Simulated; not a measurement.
Question: All-electron atom: the dubnium ion Db+ in [Rn] 5f14 6d2 7s2. All-electron calculation, scalar-relativistic Kohn-Sham, PBE, spin-polarised, spherical densities, finite nucleus; open shells are filled with parallel spins first (spin-orbit coupling, left out, can overturn this in heavy ions); Fermi nuclear charge, rms radius 5.96 fm (estimated from 0.836 A^(1/3) + 0.57 fm). Program: a radial shooting solver on a logarithmic mesh with Libxc functionals. Some entries of the table are withheld. Estimate them.

| orbital | occ. | eigenvalue (eV) | <1/r> (bohr^-1) | <r> (bohr) |
|---|---|---|---|---|
| 1s down | 1 | -161637.4 | 159.7 | 0.01105 |
| 1s up | 1 | -161637.4 | 159.7 | 0.01105 |
| 2s up | 1 | -31907.91 | 37.73 | 0.04635 |
| 2s down | 1 | -31907.88 | 37.73 | 0.04635 |
| 2p up | 3 | -25011.59 | 28.72 | 0.04520 |
| 2p down | 3 | -25011.55 | 28.72 | 0.04520 |
| 3s up | 1 | -8393.139 | 13.66 | 0.1202 |
| 3s down | 1 | -8393.132 | 13.66 | 0.1202 |
| 3p up | 3 | -6532.777 | 11.20 | 0.1279 |
| 3p down | 3 | -6532.770 | 11.20 | 0.1279 |
| 3d up | 5 | -5242.210 | 10.19 | 0.1173 |
| 3d down | 5 | -5242.189 | 10.19 | 0.1173 |
| 4s up | 1 | -2307.652 | 5.990 | 0.2572 |
| 4s down | 1 | -2307.625 | 5.990 | 0.2572 |
| 4p up | 3 | -1703.673 | 5.039 | 0.2835 |
| 4p down | 3 | -1703.649 | 5.039 | 0.2835 |
| 4d up | 5 | -1211.764 | 4.531 | 0.2927 |
| 4d down | 5 | -1211.734 | 4.531 | 0.2927 |
| 4f up | 7 | -730.7572 | 4.187 | 0.2805 |
| 4f down | 7 | -730.7307 | 4.187 | 0.2805 |
| 5s up | 1 | -559.4831 | 2.803 | 0.5155 |
| 5s down | 1 | -559.4172 | 2.803 | 0.5155 |
| 5p up | 3 | -362.7950 | 2.345 | 0.5894 |
| 5p down | 3 | -362.7424 | 2.345 | 0.5895 |
| 5d up | 5 | -190.0124 | 1.982 | 0.6747 |
| 5d down | 5 | -189.9630 | 1.982 | 0.6746 |
| 6s up | 1 | -92.7287 | 1.206 | 1.111 |
| 6s down | 1 | -92.3264 | 1.210 | 1.108 |
| 6p up | 3 | -45.9288 | 0.9191 | 1.411 |
| 6p down | 3 | -45.0905 | 0.9252 | 1.403 |
| 5f up | 7 | -32.3358 | 1.463 | 0.9000 |
| 5f down | 7 | -32.1246 | 1.469 | 0.8953 |
| 7s up | 1 | (1) | (2) | 2.877 |
| 7s down | 1 | (3) | (4) | 2.934 |
| 6d up | 2 | -11.1503 | (5) | 2.273 |
| 6d down | 0 | -9.9648 | (6) | 2.308 |
| 7p up | 0 | -6.8704 | 0.3052 | 4.065 |
| 7p down | 0 | -6.2788 | 0.2928 | 4.214 |

Answer: 
(1) 7s up eigenvalue (eV): -13.8146
(2) 7s up <1/r> (bohr^-1): 0.4364
(3) 7s down eigenvalue (eV): -12.7587
(4) 7s down <1/r> (bohr^-1): 0.4274
(5) 6d up <1/r> (bohr^-1): 0.5612
(6) 6d down <1/r> (bohr^-1): 0.5568

Run time: the calculation behind this took 0.4 s (wall time) on one thread (processor not recorded).
